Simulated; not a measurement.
Basis-set extrapolation for `BNC(C)C` (PBE0-D4/def2-TZVP geometry, frozen core). Multiplicity 1, RHF reference.

```csv
,def2-TZVPP,def2-QZVPP
HF,-198.670447,-198.680198
MP2 correlation,-0.848847,-0.903011
CCSD(T) correlation,-0.937529,not run
```

Energies in hartree. Use E(X) = E(∞) + A·exp(−7.88·√X) for Hartree–Fock and E(X) = E(∞) + B·X^(−2.97) for correlation, with X = 3 and 4, and add CCSD(T) minus MP2 of the smaller set to the MP2 limit.

What is the CCSD(T) energy at the basis-set limit?

HF limit: -198.680198 + (-0.009751) × 0.13774 = -198.68154. MP2 limit: -0.903011 + (-0.054164) × 0.74074 = -0.94313. Higher-order term: -0.937529 − (-0.848847) = -0.08868. Total: -199.71335 hartree, 276.7 kJ/mol below CCSD(T)/def2-TZVPP.

Wall-clock time of a run on this molecule: CCSD(T)/def2-TZVPP single point, 11 min. It ran on 4 threads of Arm Neoverse V2. Shared host; development build.
